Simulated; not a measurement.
Results at the PBE0-D4/def2-TZVP geometry: HOMO energy (ωB97M-V/def2-TZVPP) -9.40 eV; HOMO–LUMO gap (B3LYP/def2-TZVPP) 5.00 eV; HOMO–LUMO gap (ωB97M-V/def2-TZVPP) 9.64 eV.

Each molecule was computed in one conformer, which needn't be the lowest.

Task: Which molecule gave them?
A. `C[O][Sn]([F])([Cl])[N](C)C`
B. `C[O][SnH]([SH])[O]C`
C. `N#[C][SnH2][C]#N`
D. `C[S][Sn]([F])([S]C)[S]C`

Result: D. The others give `C[O][Sn]([F])([Cl])[N](C)C`: -9.34, 4.69, 9.59; `C[O][SnH]([SH])[O]C`: -9.94, 6.18, 10.94; `N#[C][SnH2][C]#N`: -12.31, 8.32, 12.74.

B3LYP here is the variant with VWN-RPA as its local correlation; programs differ in this.

Wall-clock time of a run on species here: PBE0-D4/def2-TZVP vibrational analysis, 63 s. It ran on one NVIDIA H100 GPU, with 2 threads of AMD EPYC 7R13. Shared host and GPU; development build.
